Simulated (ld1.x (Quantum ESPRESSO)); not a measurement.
**Configuration tests for Po (Z = 84) (TM)**

* Element: Po
* Generator: ld1.x (Quantum ESPRESSO) 7.5
* Type: norm-conserving Troullier–Martins (Kleinman–Bylander form)
* Functional: PBE
* Relativity: fully relativistic
* Frozen core: [Xe] 4f14
* Valence charge: 16
* Reference configuration: 5d10 6s2 6p3 (charge +1)
* Partial waves: 6p (bound): rc 2.00 bohr; 5d (bound): rc 1.30 bohr; 6s (bound): rc 1.60 bohr
* Local potential: the s channel
* Core correction: none

Open shells are filled in proportion to 2j + 1 (rel_dist='average').

Energies are relative to the spin-unpolarised reference configuration 5d10 6s2 6p3; without spin polarisation the order of configurations can differ from experiment.

| valence configuration | charge | ΔE all-electron (eV) | error AE − PS (meV) |
| --- | --- | --- | --- |
| 5d10 6s2 6p4 | 0 | -9.386 | +2.4 |
| 5d10 6s2 6p2 | +2 | 17.197 | +3.5 |
| 5d10 6s2 6p1 | +3 | 42.945 | +16 |
| 5d10 6s2 6p4.3 | -0.3 | -10.823 | +3.7 |
| 5d10 6s0 6p6 | 0 | 13.256 | -20 |
| 5d9 6s2 6p5 | 0 | 19.568 | -226 |
| 5d10 6s2 6p3.5 | +0.5 | -5.614 | +0.7 |

The run behind this took 1.8 s on one thread (processor not recorded).
